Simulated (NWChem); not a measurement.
Molecule: GaNH5F; SMILES of its parts N.[F][GaH2]

```xyz
8

Ga    -0.4349     0.2911     0.0000
H     -1.1390     0.3931     1.4118
H     -1.1390     0.3931    -1.4118
F      1.2577     0.9049     0.0000
N      0.3853    -1.7090     0.0000
H      1.3767    -1.4629     0.0000
H      0.1833    -2.2641    -0.8297
H      0.1833    -2.2641     0.8297
```
Atoms are numbered in this order, from 1.

All runs: NWChem. The geometry was optimised at B3LYP/6-31G* (spherical d). Total energies compare along this basis series because the functional is fixed.

```tsv
level	basis functions	energy (Ha)	highest occupied level (eV)	orbital gap (eV)	dipole (D)	relative time
PBE0/def2-SVP	85	-2081.7305	-7.65	8.01	5.39	1
PBE0/def2-SVPD	121	-2081.7490	-7.87	7.51	5.28	3
PBE0/def2-TZVP	140	-2082.1695	-7.81	7.67	5.27	4
PBE0/def2-TZVPP	180	-2082.1724	-7.81	7.66	5.25	4
```

Times are rough ratios from one shared machine.
